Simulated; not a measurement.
The structure below was handed to an optimiser as a first guess. CH3OSi (charge +1), drawn as [CH2+][SiH]=O.

```xyz
6

Si     0.8437     0.0676    -0.0035
C     -0.9914    -0.0504    -0.0081
O      1.7068    -1.1335     0.5263
H      1.5027     1.2864    -0.4958
H     -1.5851     0.7765    -0.3728
H     -1.4766    -0.9465     0.3538
```
Charge +1, spin multiplicity 1.

The numbers are results of PBE/def2-TZVP, restricted, not measurements.

After 20 energy evaluations the energy has fallen by 1.74 eV and it rearranges, SMILES C1[O+]=[SiH]1. Against the intended bonding: Newly counted as bonds: C2–O3 (2.96 → 1.57 Å). The end point (Cs): minimum.

Final geometry:
```xyz
6

Si     0.8139     0.5991    -0.0070
C     -0.7813    -0.2512     0.0542
O      0.5800    -0.9796    -0.2116
H      2.0499     1.4286    -0.0291
H     -1.4381    -0.2637    -0.8204
H     -1.2243    -0.5330     1.0138
```

Another start of this set ends 1.22 eV lower at this level (bonds 3 C–H, 1 C–Si, 1 O–Si; C3v). The run left the plane of its flat start without a push: numerical noise or an electronic solution of lower symmetry broke it. Bonds are judged by distance (1.2 times the sum of covalent radii, 1.32 for bridging hydrogen, 1.5 where pieces are held stiffly; atoms across a flat four-ring of two O, N, S or halogen bridges, and doubly bridged s-block atoms, are not joined).
